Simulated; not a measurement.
Species: nanodot Si35H35, monohydride site nearest the centre, radical (charge 0, multiplicity 2).

These are PBE-D3(BJ)/def2-SVP in values and carry that method's errors. No frequencies were computed at this level.

Input:
```yaml
crystal:
  periodic: [false, false, false]
  atoms:
    - { symbol: Si, position_ang: [-0.064311, -0.06431, 0.022041] }
    - { symbol: Si, position_ang: [-1.485893, -1.485879, 1.37539] }
    - { symbol: Si, position_ang: [-1.437489, 1.324891, -1.353656] }
    - { symbol: Si, position_ang: [1.324874, -1.4375, -1.353661] }
    - { symbol: Si, position_ang: [1.324615, 1.324598, 1.395973] }
    - { symbol: Si, position_ang: [-2.829331, -2.829302, -0.019153] }
    - { symbol: Si, position_ang: [-2.749669, -0.112354, -2.697183] }
    - { symbol: Si, position_ang: [-2.753484, 0.003105, 2.714068] }
    - { symbol: Si, position_ang: [-2.753379, 2.657844, 0.090889] }
    - { symbol: Si, position_ang: [-0.112387, -2.749663, -2.697187] }
    - { symbol: Si, position_ang: [0.003081, -2.753489, 2.714063] }
    - { symbol: Si, position_ang: [0.010798, 2.642095, -2.677053] }
    - { symbol: Si, position_ang: [-0.123397, 2.652202, 2.713428] }
    - { symbol: Si, position_ang: [2.657815, -2.753407, 0.090879] }
    - { symbol: Si, position_ang: [2.64209, 0.010775, -2.677058] }
    - { symbol: Si, position_ang: [2.652205, -0.123429, 2.713424] }
    - { symbol: Si, position_ang: [2.644518, 2.644491, -0.056289] }
    - { symbol: Si, position_ang: [-4.168938, -1.389571, -1.305593] }
    - { symbol: Si, position_ang: [-4.17177, 1.274562, 1.346247] }
    - { symbol: Si, position_ang: [-1.389617, -4.168921, -1.305598] }
    - { symbol: Si, position_ang: [-1.37814, -1.378118, -4.114755] }
    - { symbol: Si, position_ang: [-1.38102, 1.270914, 4.133647] }
    - { symbol: Si, position_ang: [-1.371889, 4.084629, 1.338156] }
    - { symbol: Si, position_ang: [1.27452, -4.171785, 1.346237] }
    - { symbol: Si, position_ang: [1.270906, -1.381041, 4.133642] }
    - { symbol: Si, position_ang: [1.269307, 1.2693, -4.100538] }
    - { symbol: Si, position_ang: [1.271328, 4.07076, -1.311788] }
    - { symbol: Si, position_ang: [4.084617, -1.371934, 1.338147] }
    - { symbol: Si, position_ang: [4.070771, 1.271287, -1.311793] }
    - { symbol: Si, position_ang: [-5.54977, -0.026428, -0.008755] }
    - { symbol: Si, position_ang: [-0.026486, -5.54977, -0.008765] }
    - { symbol: Si, position_ang: [-0.049978, -0.049968, -5.495599] }
    - { symbol: Si, position_ang: [-0.044914, -0.044923, 5.517055] }
    - { symbol: Si, position_ang: [-0.041426, 5.46394, 0.013808] }
    - { symbol: Si, position_ang: [5.46394, -0.041483, 0.013799] }
    - { symbol: H, position_ang: [-3.59557, 0.751026, -3.550749] }
    - { symbol: H, position_ang: [-3.60443, -0.851885, 3.56825] }
    - { symbol: H, position_ang: [-3.593747, 3.499368, -0.788636] }
    - { symbol: H, position_ang: [0.750982, -3.595571, -3.550756] }
    - { symbol: H, position_ang: [-0.851917, -3.604427, 3.568246] }
    - { symbol: H, position_ang: [-0.869809, 3.47891, -3.520729] }
    - { symbol: H, position_ang: [0.759391, 3.489323, 3.555193] }
    - { symbol: H, position_ang: [3.499329, -3.593783, -0.788648] }
    - { symbol: H, position_ang: [3.478895, -0.86984, -3.520737] }
    - { symbol: H, position_ang: [3.489337, 0.759348, 3.555188] }
    - { symbol: H, position_ang: [3.483676, 3.483638, 0.827107] }
    - { symbol: H, position_ang: [-5.019154, -2.227126, -2.182537] }
    - { symbol: H, position_ang: [-5.001242, 2.14387, 2.208574] }
    - { symbol: H, position_ang: [-2.227182, -5.019127, -2.182542] }
    - { symbol: H, position_ang: [-2.245723, -2.245691, -4.939804] }
    - { symbol: H, position_ang: [-2.241646, 2.141608, 4.965268] }
    - { symbol: H, position_ang: [-2.235349, 4.913901, 2.206918] }
    - { symbol: H, position_ang: [2.143822, -5.001269, 2.208561] }
    - { symbol: H, position_ang: [2.141594, -2.241677, 4.965261] }
    - { symbol: H, position_ang: [2.139888, 2.139875, -4.919954] }
    - { symbol: H, position_ang: [2.143355, 4.883996, -2.187008] }
    - { symbol: H, position_ang: [4.913881, -2.235404, 2.206906] }
    - { symbol: H, position_ang: [4.884015, 2.143307, -2.187013] }
    - { symbol: H, position_ang: [-6.430222, 0.812392, -0.838623] }
    - { symbol: H, position_ang: [-6.506532, -0.821082, 0.776133] }
    - { symbol: H, position_ang: [0.812323, -6.430229, -0.838635] }
    - { symbol: H, position_ang: [-0.821149, -6.506524, 0.776123] }
    - { symbol: H, position_ang: [0.770996, -0.860976, -6.409213] }
    - { symbol: H, position_ang: [-0.86098, 0.771017, -6.40921] }
    - { symbol: H, position_ang: [0.777089, 0.777069, 6.420886] }
    - { symbol: H, position_ang: [-0.854117, -0.854119, 6.441894] }
    - { symbol: H, position_ang: [0.787239, 6.368675, 0.827264] }
    - { symbol: H, position_ang: [-0.849924, 6.382312, -0.803946] }
    - { symbol: H, position_ang: [6.368684, 0.787171, 0.827254] }
    - { symbol: H, position_ang: [6.382301, -0.849989, -0.803958] }
basis:
  gaussian: { orbitals: def2-svp }
hamiltonian:
  xc: pbe
  dispersion: d3bj
relax:
  max_steps: 150
  f_tol: 0.02
scf:
  lower_state_search: light
magnetization:
  spin_polarized: true
  initial_magnetization: 1
```

Output:

```
Functional definition: PBE
8890 factors; their error is unknown
mean field evaluation 1: about -276065.6055 eV, gradient 2.9e1 eV
mean field evaluation 2: about -276066.6838 eV, gradient 3.0e1 eV
mean field evaluation 4: about -276073.1920 eV, gradient 5.0e0 eV
mean field evaluation 8: about -276073.2613 eV, gradient 1.2e0 eV
mean field evaluation 16: about -276072.2155 eV, gradient 5.5e-3 eV
mean field evaluation 32: about -276072.2155 eV, gradient 3.2e-3 eV
mean field -276072.21551759 eV, -10145.4667918029 hartree, gradient 6.3e-5 eV, S^2 0.753806; 4 other end points of the search recorded, 0 dependent functions left out
reference -276072.21561624 eV, -10145.4667954279 hartree; 263, 262 occupied and 542, 543 virtual orbitals, 8890 factors
relax step   1: F+E_penalty+E_count = -276078.54647072 eV  Δ(F+E_penalty+E_count) = +0.000e0 eV  max|allowed force component| = 5.181e-1 eV/Å  Δτ_max = 0.0000 Å  (189 SCF iters, accepted)
these checks for a lower state are left out or cut short: starts, cluster_reference, orbital_swaps, neighbouring_geometries, increment
8890 factors; their error is unknown
mean field -276072.81325617 eV, -10145.4887582905 hartree, gradient 2.6e-5 eV, S^2 0.753877; 0 other end points of the search recorded, 0 dependent functions left out
reference -276072.81335582 eV, -10145.4887619525 hartree; 263, 262 occupied and 542, 543 virtual orbitals, 8890 factors
relax step   2: F+E_penalty+E_count = -276079.18490992 eV  Δ(F+E_penalty+E_count) = -6.384e-1 eV  max|allowed force component| = 4.860e-1 eV/Å  Δτ_max = 0.1949 Å  (44 SCF iters, accepted)
these checks for a lower state are left out or cut short: starts, cluster_reference, orbital_swaps, neighbouring_geometries, increment
8890 factors; their error is unknown
mean field evaluation 64: about -276074.3581 eV, gradient 2.9e-1 eV
mean field -276073.15151474 eV, -10145.5011890635 hartree, gradient 1.6e-5 eV, S^2 0.753922; 0 other end points of the search recorded, 0 dependent functions left out
reference -276073.15161472 eV, -10145.5011927376 hartree; 263, 262 occupied and 542, 543 virtual orbitals, 8890 factors
relax step   3: F+E_penalty+E_count = -276079.52533249 eV  Δ(F+E_penalty+E_count) = -3.404e-1 eV  max|allowed force component| = 5.744e-2 eV/Å  Δτ_max = 0.0833 Å  (40 SCF iters, accepted)
these checks for a lower state are left out or cut short: starts, cluster_reference, orbital_swaps, neighbouring_geometries, increment
8890 factors; their error is unknown
mean field -276073.16410004 eV, -10145.5016515649 hartree, gradient 1.4e-5 eV, S^2 0.753926; 0 other end points of the search recorded, 0 dependent functions left out
reference -276073.16420015 eV, -10145.5016552437 hartree; 263, 262 occupied and 542, 543 virtual orbitals, 8890 factors
relax step   4: F+E_penalty+E_count = -276079.53285836 eV  Δ(F+E_penalty+E_count) = -7.526e-3 eV  max|allowed force component| = 2.229e-2 eV/Å  Δτ_max = 0.0272 Å  (40 SCF iters, accepted)
these checks for a lower state are left out or cut short: starts, cluster_reference, orbital_swaps, neighbouring_geometries, increment
8890 factors; their error is unknown
mean field -276073.16494689 eV, -10145.5016826859 hartree, gradient 2.3e-5 eV, S^2 0.753932; 0 other end points of the search recorded, 0 dependent functions left out
reference -276073.16504698 eV, -10145.5016863642 hartree; 263, 262 occupied and 542, 543 virtual orbitals, 8890 factors
relax step   5: F+E_penalty+E_count = -276079.53322951 eV  Δ(F+E_penalty+E_count) = -3.712e-4 eV  max|allowed force component| = 1.736e-3 eV/Å  Δτ_max = 0.0144 Å  (33 SCF iters, accepted)
8890 factors; their error is unknown
mean field evaluation 96: about -276073.1645 eV, gradient 3.0e-1 eV
mean field -276073.16494689 eV, -10145.5016826859 hartree, gradient 2.3e-5 eV, S^2 0.753932; 1 other end points of the search recorded, 0 dependent functions left out
reference -276073.16504698 eV, -10145.5016863642 hartree; 263, 262 occupied and 542, 543 virtual orbitals, 8890 factors
Total energy: -276079.53332960 eV, -10145.7357164341 hartree
Atom 0 at    -0.051520    -0.051527     0.020565 Å, force     0.001072     0.001064    -0.000077 eV/Å
Atom 1 at    -1.411644    -1.411524     1.382586 Å, force     0.000568     0.000583     0.001736 eV/Å
Atom 2 at    -1.412670     1.297953    -1.335800 Å, force     0.000093    -0.000393    -0.000703 eV/Å
Atom 3 at     1.297843    -1.412786    -1.335809 Å, force    -0.000395     0.000092    -0.000702 eV/Å
Atom 4 at     1.309523     1.309421     1.371329 Å, force     0.000619     0.000599    -0.000928 eV/Å
Atom 5 at    -2.725444    -2.725357    -0.032194 Å, force    -0.000573    -0.000564    -0.001293 eV/Å
Atom 6 at    -2.767916    -0.049939    -2.709653 Å, force     0.000549    -0.000303     0.000655 eV/Å
Atom 7 at    -2.770591    -0.044983     2.733898 Å, force    -0.000270    -0.000054     0.000124 eV/Å
Atom 8 at    -2.767428     2.659791     0.024651 Å, force     0.001033     0.000244    -0.000011 eV/Å
Atom 9 at    -0.050126    -2.767953    -2.709700 Å, force    -0.000293     0.000563     0.000649 eV/Å
Atom 10 at    -0.045139    -2.770511     2.733864 Å, force    -0.000066    -0.000275     0.000117 eV/Å
Atom 11 at    -0.049461     2.655680    -2.693607 Å, force    -0.000100     0.000041    -0.000334 eV/Å
Atom 12 at    -0.057542     2.663161     2.727631 Å, force     0.000215    -0.000215    -0.000176 eV/Å
Atom 13 at     2.659710    -2.767518     0.024639 Å, force     0.000225     0.001021    -0.000016 eV/Å
Atom 14 at     2.655626    -0.049641    -2.693588 Å, force     0.000044    -0.000105    -0.000320 eV/Å
Atom 15 at     2.663226    -0.057694     2.727652 Å, force    -0.000216     0.000208    -0.000163 eV/Å
Atom 16 at     2.665210     2.665121     0.005130 Å, force    -0.000039    -0.000057     0.000218 eV/Å
Atom 17 at    -4.145305    -1.404505    -1.347357 Å, force     0.000331     0.001081     0.000813 eV/Å
Atom 18 at    -4.142957     1.303150     1.373673 Å, force     0.000259     0.000699    -0.000968 eV/Å
Atom 19 at    -1.404609    -4.145282    -1.347299 Å, force     0.001085     0.000337     0.000815 eV/Å
Atom 20 at    -1.412456    -1.412342    -4.072202 Å, force    -0.000444    -0.000435    -0.000570 eV/Å
Atom 21 at    -1.407670     1.306168     4.101798 Å, force     0.000628    -0.001038     0.000773 eV/Å
Atom 22 at    -1.409022     4.036291     1.371132 Å, force     0.000260     0.001586    -0.000479 eV/Å
Atom 23 at     1.303058    -4.142951     1.373738 Å, force     0.000688     0.000259    -0.000953 eV/Å
Atom 24 at     1.306095    -1.407732     4.101790 Å, force    -0.001047     0.000615     0.000772 eV/Å
Atom 25 at     1.299770     1.299682    -4.069615 Å, force     0.000050     0.000044    -0.000465 eV/Å
Atom 26 at     1.302526     4.034875    -1.343484 Å, force    -0.000374     0.000291    -0.000428 eV/Å
Atom 27 at     4.036282    -1.409108     1.371049 Å, force     0.001578     0.000250    -0.000486 eV/Å
Atom 28 at     4.034876     1.302426    -1.343561 Å, force     0.000302    -0.000376    -0.000442 eV/Å
Atom 29 at    -5.511446    -0.042150     0.006246 Å, force     0.000133    -0.001070     0.000471 eV/Å
Atom 30 at    -0.042014    -5.511424     0.006094 Å, force    -0.001063     0.000126     0.000462 eV/Å
Atom 31 at    -0.055380    -0.055368    -5.440701 Å, force    -0.000819    -0.000817    -0.000117 eV/Å
Atom 32 at    -0.048741    -0.048739     5.469762 Å, force    -0.000565    -0.000570     0.000241 eV/Å
Atom 33 at    -0.052508     5.404101     0.013678 Å, force    -0.001269     0.000206     0.001023 eV/Å
Atom 34 at     5.404105    -0.052384     0.013797 Å, force     0.000204    -0.001255     0.001028 eV/Å
Atom 35 at    -3.608782     0.857748    -3.582283 Å, force     0.000546     0.000849    -0.000359 eV/Å
Atom 36 at    -3.630456    -0.936522     3.600590 Å, force     0.000208     0.000265     0.000143 eV/Å
Atom 37 at    -3.628890     3.519389    -0.872869 Å, force    -0.000485    -0.000527     0.000065 eV/Å
Atom 38 at     0.857456    -3.608882    -3.582378 Å, force     0.000840     0.000549    -0.000365 eV/Å
Atom 39 at    -0.936728    -3.630325     3.600558 Å, force     0.000252     0.000202     0.000137 eV/Å
Atom 40 at    -0.948419     3.514911    -3.553925 Å, force     0.000213     0.000678    -0.000444 eV/Å
Atom 41 at     0.836030     3.525425     3.590528 Å, force    -0.000296     0.000106     0.000139 eV/Å
Atom 42 at     3.519230    -3.629066    -0.872873 Å, force    -0.000528    -0.000484     0.000065 eV/Å
Atom 43 at     3.514796    -0.948697    -3.553866 Å, force     0.000685     0.000210    -0.000442 eV/Å
Atom 44 at     3.525564     0.835780     3.590573 Å, force     0.000099    -0.000297     0.000137 eV/Å
Atom 45 at     3.529168     3.528981     0.896332 Å, force     0.000480     0.000480     0.000276 eV/Å
Atom 46 at    -4.990193    -2.298009    -2.226545 Å, force     0.000335    -0.000413    -0.000895 eV/Å
Atom 47 at    -4.996347     2.186533     2.256015 Å, force    -0.000229    -0.000038     0.000017 eV/Å
Atom 48 at    -2.298153    -4.990207    -2.226412 Å, force    -0.000417     0.000335    -0.000891 eV/Å
Atom 49 at    -2.294871    -2.294662    -4.926627 Å, force    -0.000060    -0.000064    -0.000367 eV/Å
Atom 50 at    -2.289009     2.191151     4.954477 Å, force    -0.000206     0.000470    -0.000207 eV/Å
Atom 51 at    -2.291788     4.888634     2.255051 Å, force    -0.000105    -0.000577     0.000093 eV/Å
Atom 52 at     2.186394    -4.996319     2.256145 Å, force    -0.000038    -0.000227     0.000015 eV/Å
Atom 53 at     2.190977    -2.289171     4.954471 Å, force     0.000475    -0.000199    -0.000206 eV/Å
Atom 54 at     2.184392     2.184219    -4.919361 Å, force    -0.000029    -0.000025     0.000387 eV/Å
Atom 55 at     2.181735     4.885253    -2.232757 Å, force     0.000146     0.000037     0.000226 eV/Å
Atom 56 at     4.888650    -2.291907     2.254912 Å, force    -0.000572    -0.000105     0.000095 eV/Å
Atom 57 at     4.885220     2.181606    -2.232894 Å, force     0.000032     0.000148     0.000229 eV/Å
Atom 58 at    -6.372587     0.835383    -0.869596 Å, force    -0.000839    -0.001477     0.001318 eV/Å
Atom 59 at    -6.416314    -0.898124     0.857834 Å, force     0.000452    -0.000896     0.000591 eV/Å
Atom 60 at     0.835658    -6.372271    -0.869898 Å, force    -0.001466    -0.000824     0.001301 eV/Å
Atom 61 at    -0.897822    -6.416590     0.857533 Å, force    -0.000880     0.000440     0.000577 eV/Å
Atom 62 at     0.810053    -0.920472    -6.324399 Å, force     0.000148     0.000689     0.000186 eV/Å
Atom 63 at    -0.920415     0.810122    -6.324411 Å, force     0.000691     0.000149     0.000185 eV/Å
Atom 64 at     0.818917     0.818872     6.348962 Å, force    -0.000700    -0.000697    -0.000283 eV/Å
Atom 65 at    -0.911675    -0.911645     6.358022 Å, force    -0.000077    -0.000076    -0.000246 eV/Å
Atom 66 at     0.813516     6.286687     0.879442 Å, force    -0.000515    -0.000327    -0.000588 eV/Å
Atom 67 at    -0.917204     6.289140    -0.850824 Å, force     0.000382    -0.000616    -0.000300 eV/Å
Atom 68 at     6.286418     0.813777     0.879701 Å, force    -0.000341    -0.000506    -0.000573 eV/Å
Atom 69 at     6.289416    -0.916943    -0.850563 Å, force    -0.000605     0.000390    -0.000285 eV/Å
Dipole moment:     0.020845     0.020864    -0.006445 e Å
```

Cost: about 80 core-minutes (a rough figure).
